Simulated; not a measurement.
Program: an electronic-structure code.

Input:

```yaml
crystal:
  lattice:
    - [5.048742, 0.0, 0.0]
    - [0.0, 5.048742, 0.0]
    - [0.0, 0.0, 17.1647]
  atoms:
    - { symbol: H, position: [0.4277868, 0.0, 0.0582591] }
    - { symbol: H, position: [0.0722132, 0.0, 0.0582591] }
    - { symbol: H, position: [0.9277868, 0.0, 0.0582591] }
    - { symbol: H, position: [0.5722132, 0.0, 0.0582591] }
    - { symbol: H, position: [0.4277868, 0.5, 0.0582591] }
    - { symbol: H, position: [0.0722132, 0.5, 0.0582591] }
    - { symbol: H, position: [0.9277868, 0.5, 0.0582591] }
    - { symbol: H, position: [0.5722132, 0.5, 0.0582591] }
    - { symbol: C, position: [0.25, 0.0, 0.0952362] }
    - { symbol: C, position: [0.75, 0.0, 0.0952362] }
    - { symbol: C, position: [0.25, 0.5, 0.0952362] }
    - { symbol: C, position: [0.75, 0.5, 0.0952362] }
    - { symbol: C, position: [0.25, 0.25, 0.1472324] }
    - { symbol: C, position: [0.75, 0.25, 0.1472324] }
    - { symbol: C, position: [0.25, 0.75, 0.1472324] }
    - { symbol: C, position: [0.75, 0.75, 0.1472324] }
    - { symbol: C, position: [5.195e-05, 0.25011628, 0.19368061] }
    - { symbol: C, position: [0.49995498, 0.25011903, 0.19367941] }
    - { symbol: C, position: [1.492e-05, 0.75005559, 0.20471845] }
    - { symbol: C, position: [0.49999379, 0.75004927, 0.20472012] }
    - { symbol: C, position: [-4.389e-05, 0.01694475, 0.2533982] }
    - { symbol: C, position: [0.50005807, 0.01694377, 0.25338778] }
    - { symbol: C, position: [6.01e-06, 0.48315804, 0.25335441] }
    - { symbol: C, position: [0.50000524, 0.48315277, 0.25333936] }
    - { symbol: C, position: [0.25003664, 0.11345679, 0.29260535] }
    - { symbol: C, position: [0.74997768, 0.11339547, 0.29270779] }
    - { symbol: C, position: [0.25002613, 0.38727592, 0.29284184] }
    - { symbol: C, position: [0.74999139, 0.38693848, 0.29267715] }
    - { symbol: Si, position: [0.37679528, 0.55936625, 0.51602517] }
    - { symbol: F, position: [0.50394426, 0.70453169, 0.44469102] }
    - { symbol: F, position: [0.06693589, 0.58965613, 0.51367948] }
    - { symbol: F, position: [0.44896876, 0.25687858, 0.51551607] }
    - { symbol: F, position: [0.48098381, 0.68416739, 0.59423715] }
basis:
  ecutwfc: 420.0
kpoints:
  mp_grid: { grid: [2, 2, 1] }
hamiltonian:
  xc: pbesol
  pseudopotentials: { kind: paw, paw: { folder: soft_1 } }
scf:
  occupations: { method: gaussian, width: 0.05 }
  lower_state_search: "off"
  max_iter: 51
neb:
  images: 5
  f_tol: 0.05
  initial_path: idpp
  max_iterations: 8
  optimiser: fire
  constraints: [{ sites: [0, 1, 2, 3, 4, 5, 6, 7, 8, 9, 10, 11, 12, 13, 14, 15] }]
  final_atoms:
    - { symbol: H, position: [0.42778688, 0.0, 0.0582591] }
    - { symbol: H, position: [0.07221316, 0.0, 0.0582591] }
    - { symbol: H, position: [0.92778692, 0.0, 0.0582591] }
    - { symbol: H, position: [0.5722132, 0.0, 0.0582591] }
    - { symbol: H, position: [0.42778688, 0.50000004, 0.0582591] }
    - { symbol: H, position: [0.07221316, 0.50000004, 0.0582591] }
    - { symbol: H, position: [0.92778692, 0.50000004, 0.0582591] }
    - { symbol: H, position: [0.5722132, 0.50000004, 0.0582591] }
    - { symbol: C, position: [0.25000002, 0.0, 0.09523615] }
    - { symbol: C, position: [0.75000006, 0.0, 0.09523615] }
    - { symbol: C, position: [0.25000002, 0.50000004, 0.09523615] }
    - { symbol: C, position: [0.75000006, 0.50000004, 0.09523615] }
    - { symbol: C, position: [0.25000002, 0.25000002, 0.1472324] }
    - { symbol: C, position: [0.75000006, 0.25000002, 0.1472324] }
    - { symbol: C, position: [0.25000002, 0.75000006, 0.1472324] }
    - { symbol: C, position: [0.75000006, 0.75000006, 0.1472324] }
    - { symbol: C, position: [0.00025904, 0.25159174, 0.19492786] }
    - { symbol: C, position: [0.49981354, 0.25117209, 0.19514755] }
    - { symbol: C, position: [0.00020831, 0.74979106, 0.20312116] }
    - { symbol: C, position: [0.49966749, 0.74949943, 0.20322243] }
    - { symbol: C, position: [0.0025364, 0.01416012, 0.25136971] }
    - { symbol: C, position: [0.49807988, 0.01330343, 0.25187167] }
    - { symbol: C, position: [-0.00389618, 0.48573131, 0.25253688] }
    - { symbol: C, position: [0.50302933, 0.48551612, 0.25251077] }
    - { symbol: C, position: [0.24999238, 0.09757259, 0.29100166] }
    - { symbol: C, position: [0.75088356, 0.09438666, 0.29867576] }
    - { symbol: C, position: [0.24989531, 0.40586257, 0.3015735] }
    - { symbol: C, position: [0.74951053, 0.40615975, 0.29357355] }
    - { symbol: Si, position: [0.24559494, 0.49641033, 0.40866916] }
    - { symbol: F, position: [-0.24297315, -0.01391827, 0.37169468] }
    - { symbol: F, position: [-0.02613779, 0.42344823, 0.44840968] }
    - { symbol: F, position: [0.46400006, 0.34589922, 0.45678643] }
    - { symbol: F, position: [0.28573065, 0.80419574, 0.42176728] }
  order_check: true
  spring: -5.0
```

Command:

```bash
$ dft run input.yaml --threads 1 --pin off --max-ram 3072MiB --backend cpu --events-out ev --progress --plain --runs-dir out
```

What happens when this is run?

The input was rejected before any iteration.

```
Error: invalid value for `neb.spring`: must be finite and > 0; got -5 eV/Å²
```

Cost: the PBEsol path search behind this (33 atoms in its input) lasted 0.03 s of wall time on one thread of Arm Neoverse V1. The host was shared, so the time is rough. The program was a development build.
